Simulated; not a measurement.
Results of a calculation; reference values are marked as such.
Question: Am3+, configuration [Rn] 5f6 (the NIST ground configuration). Level of theory: Dirac Kohn-Sham, PBE, spin-unpolarised, spherical densities, finite nucleus; open shells are shared between the two j in proportion to 2j + 1; Fermi nuclear charge, rms radius 5.9048 fm (a radial shooting solver on a logarithmic mesh with Libxc functionals). Some entries of the table are withheld. Estimate them.

| orbital | occ. | eigenvalue (hartree) | <r^2> (bohr^2) | <1/r> (bohr^-1) |
|---|---|---|---|---|
| 1s1/2 | 2 | -4597.532 | 0.0002392 | 129.8 |
| 2s1/2 | 2 | -870.1013 | 0.003502 | 33.07 |
| 2p1/2 | 2 | -841.0455 | 0.002392 | 33.07 |
| 2p3/2 | 4 | -675.8920 | 0.003553 | 23.65 |
| 3s1/2 | 2 | -222.6533 | 0.02267 | 11.99 |
| 3p1/2 | 2 | -209.1727 | 0.02027 | 11.91 |
| 3p3/2 | 4 | -170.7997 | 0.02635 | 9.417 |
| 3d3/2 | 4 | -149.2902 | 0.01969 | 9.321 |
| 3d5/2 | 6 | -141.6454 | 0.02130 | 8.834 |
| 4s1/2 | 2 | -58.51907 | 0.1044 | 5.146 |
| 4p1/2 | 2 | -52.33465 | 0.1036 | 5.040 |
| 4p3/2 | 4 | -42.16822 | 0.1303 | 4.184 |
| 4d3/2 | 4 | -32.28909 | 0.1286 | 4.007 |
| 4d5/2 | 6 | -30.43863 | 0.1370 | 3.836 |
| 4f5/2 | 6 | -17.43668 | 0.1282 | 3.581 |
| 4f7/2 | 8 | -16.94112 | 0.1322 | 3.517 |
| 5s1/2 | 2 | -13.92576 | (1) | 2.307 |
| 5p1/2 | 2 | -11.45678 | (2) | 2.197 |
| 5p3/2 | 4 | -8.95546 | (3) | 1.875 |
| 5d3/2 | 4 | -5.32017 | 0.7404 | (4) |
| 5d5/2 | 6 | -4.94644 | 0.7920 | (5) |
| 6s1/2 | 2 | -2.83716 | 2.103 | 0.9750 |
| 6p1/2 | 2 | -2.10452 | (6) | 0.8694 |
| 6p3/2 | 4 | -1.68617 | (7) | 0.7383 |
| 5f5/2 | 2.57143 | -1.10404 | 1.831 | 1.078 |
| 5f7/2 | 3.42857 | -1.05709 | 1.933 | 1.050 |
| 6d3/2 | 0 | (8) | 6.473 | 0.5285 |
| 7s1/2 | 0 | -0.84042 | (9) | 0.4055 |
| 6d5/2 | 0 | (10) | 6.963 | 0.5073 |

Answer: 
(1) 5s1/2 <r^2> (bohr^2): 0.4395
(2) 5p1/2 <r^2> (bohr^2): 0.4735
(3) 5p3/2 <r^2> (bohr^2): 0.5958
(4) 5d3/2 <1/r> (bohr^-1): 1.655
(5) 5d5/2 <1/r> (bohr^-1): 1.590
(6) 6p1/2 <r^2> (bohr^2): 2.593
(7) 6p3/2 <r^2> (bohr^2): 3.414
(8) 6d3/2 eigenvalue (hartree): -0.86267
(9) 7s1/2 <r^2> (bohr^2): 10.91
(10) 6d5/2 eigenvalue (hartree): -0.82780

Cost: the run behind this took 0.22 s (wall time) on one thread (processor not recorded).
